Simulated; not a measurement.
Values are calculated unless marked as measured or tabulated.
Dispersion coefficients C6 (hartree bohr^6) between ground-configuration atoms and ions, from the Casimir-Polder integral (3/pi) of alpha_A(iw) alpha_B(iw). Code: a radial shooting solver on a logarithmic mesh with Libxc functionals. Model: scalar-relativistic Kohn-Sham, LDA (Slater exchange, Perdew-Wang correlation), spin-polarised, spherical densities, finite nucleus; open shells are filled with parallel spins first (spin-orbit coupling, left out, can overturn this in heavy ions); Fermi nuclear charge, rms radius of each element as measured or else 0.836 A^(1/3) + 0.57 fm. Response by self-consistent Sternheimer equations with the Hartree and adiabatic LDA kernel, the relativistic mass of each level held fixed and spin-orbit coupling left out. For heavy and open-shell atoms this level of theory can miss by tens of per cent.

| C6 | Sm | V | Bh3+ | Bh+ | Xe3+ | Cf+ | Ag2+ | Pd+ |
|---|---|---|---|---|---|---|---|---|
| Sm | 2768 |  |  |  |  |  |  |  |
| V | 1531 | 865.5 |  |  |  |  |  |  |
| Bh3+ | 320.3 | 194.6 | 75.20 |  |  |  |  |  |
| Bh+ | 813.8 | 485.6 | 152.6 | 337.1 |  |  |  |  |
| Xe3+ | 282.4 | 172.0 | 64.28 | 133.1 | 55.47 |  |  |  |
| Cf+ | 1036 | 598.7 | 162.2 | 374.3 | 141.5 | 438.5 |  |  |
| Ag2+ | 198.8 | 121.5 | 49.46 | 98.58 | 42.19 | 103.5 | 32.72 |  |
| Pd+ | 349.6 | 211.1 | 74.89 | 157.6 | 64.71 | 170.2 | 48.98 | 75.86 |

Static polarisabilities (bohr^3): Sm ([Xe] 4f6 6s2) 174.4, V ([Ar] 3d3 4s2) 82.71, Bh3+ ([Rn] 5f14 6d4) 10.63, Bh+ ([Rn] 5f14 6d4 7s2) 31.20, Xe3+ ([Kr] 4d10 5s2 5p3) 9.331, Cf+ ([Rn] 5f10 7s1) 49.11, Ag2+ ([Kr] 4d9) 6.280, Pd+ ([Kr] 4d9) 12.32. The combination rule 2 Ca Cb / ((alpha_b/alpha_a) Ca + (alpha_a/alpha_b) Cb) gives 64.57 for Bh3+-Xe3+, against 64.28 from the integral.

Cost: 8 timed runs behind this needed 0.82 to 2.7 s of wall time each (median 1.6 s), on one thread (processor not recorded).
